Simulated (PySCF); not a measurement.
The aim was a calculation of S, charge -1, doublet (in this run its highest filled SCF level lies above zero, so its values depend strongly on the basis, on diffuse functions most of all) with SCAN/def2-SV(P) in PySCF.

Input for PySCF:
```python
from pyscf import gto, scf, dft

mol = gto.M(
    atom='''
S     0.000000    0.000000    0.000000
''',
    basis='def2-sv(p)',
    charge=-1,
    spin=1,
    verbose=4,
)

mf = dft.UKS(mol)
mf.xc = 'scan'
mf.max_cycle = 2
mf.kernel()
mf.analyze()
```

It wrote (shortened):

```
spin_pop of  0 S 4s       -0.00106
spin_pop of  0 S 2px       0.00010
spin_pop of  0 S 2py       0.00000
spin_pop of  0 S 2pz       0.00003
spin_pop of  0 S 3px       0.73857
spin_pop of  0 S 3py       0.00356
spin_pop of  0 S 3pz       0.25329
spin_pop of  0 S 4px       0.00444
spin_pop of  0 S 4py      -0.00090
spin_pop of  0 S 4pz       0.00092
spin_pop of  0 S 3dxy      0.00001
spin_pop of  0 S 3dyz      0.00000
spin_pop of  0 S 3dz^2     0.00001
spin_pop of  0 S 3dxz      0.00053
spin_pop of  0 S 3dx2-y2    0.00038
 ** Mulliken Spin Density (per atom)  **
spin density of  0 S =      1.00000
 ** Mulliken pop alpha/beta on meta-lowdin orthogonal AOs **
 ** Mulliken pop       alpha | beta **
pop of  0 S 1s        1.00000 | 1.00000
pop of  0 S 2s        0.99992 | 0.99992
pop of  0 S 3s        0.99181 | 0.99167
pop of  0 S 4s        0.00712 | 0.00818
pop of  0 S 2px       0.99993 | 0.99984
pop of  0 S 2py       0.99994 | 0.99994
pop of  0 S 2pz       0.99994 | 0.99991
pop of  0 S 3px       0.99321 | 0.25465
pop of  0 S 3py       0.99175 | 0.98820
pop of  0 S 3pz       0.99225 | 0.73896
pop of  0 S 4px       0.00685 | 0.00241
pop of  0 S 4py       0.00830 | 0.00921
pop of  0 S 4pz       0.00781 | 0.00689
pop of  0 S 3dxy      0.00001 | 0.00000
pop of  0 S 3dyz      0.00000 | 0.00000
pop of  0 S 3dz^2     0.00002 | 0.00000
pop of  0 S 3dxz      0.00066 | 0.00013
pop of  0 S 3dx2-y2    0.00047 | 0.00010
In total             9.00000 | 8.00000
 ** Mulliken atomic charges   ( Nelec_alpha | Nelec_beta ) **
charge of  0S =     -1.00000  (     9.00000      8.00000 )

WARN: System has nonzero charge -1; the dipole moment is origin-dependent.
Location of origin: [0. 0. 0.]

Dipole moment(X, Y, Z, Debye):  0.00000,  0.00000, -0.00000
```

Task: Diagnose this run.

Result: max_cycle is too small for the SCF. The run doesn't converge: `SCF not converged.`. Mend: leave the default of 50.
```diff
 mf.xc = 'scan'
-mf.max_cycle = 2
 mf.kernel()
```
The mended run converges to -398.04813 Eh.
